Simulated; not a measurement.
Question: The mean radii <r> (bohr) of the occupied orbitals of an atom or ion are listed with their occupations. All-electron calculation, Dirac Kohn-Sham, BLYP, spin-unpolarised, spherical densities, finite nucleus; Fermi nuclear charge, rms radius of each element as measured or else 0.836 A^(1/3) + 0.57 fm. Program: a radial shooting solver on a logarithmic mesh with Libxc functionals.

orbital  occ.      <r>
1s1/2       2  0.01344
2s1/2       2  0.05559
2p1/2       2  0.04492
2p3/2       4  0.05527
3s1/2       2   0.1446
3p1/2       2   0.1356
3p3/2       4   0.1541
3d3/2       4   0.1327
3d5/2       6   0.1382
4s1/2       2   0.3105
4p1/2       2   0.3079
4p3/2       4   0.3421
4d3/2       4   0.3356
4d5/2       6   0.3454
4f5/2       6   0.3262
4f7/2       7   0.3306
6s1/2       1   0.9599

Name the element and its charge. Open shells, if any, fill j = l - 1/2 first.

Answer: Z = 93, neptunium, charge +33: Np33+ in [Kr] 4d10 4f13 6s1. The 1s radius gives Z: for a bare nucleus <r> = (2 gamma + 1)/(2Z) with gamma = sqrt(1 - (Z/c)^2), 0.01327 bohr for Z = 93, and screening makes it slightly larger (0.01344 here). The occupations add up to 60, and the charge is Z minus that.

Run time: the calculation behind this took 0.09 s on one thread (processor not recorded).
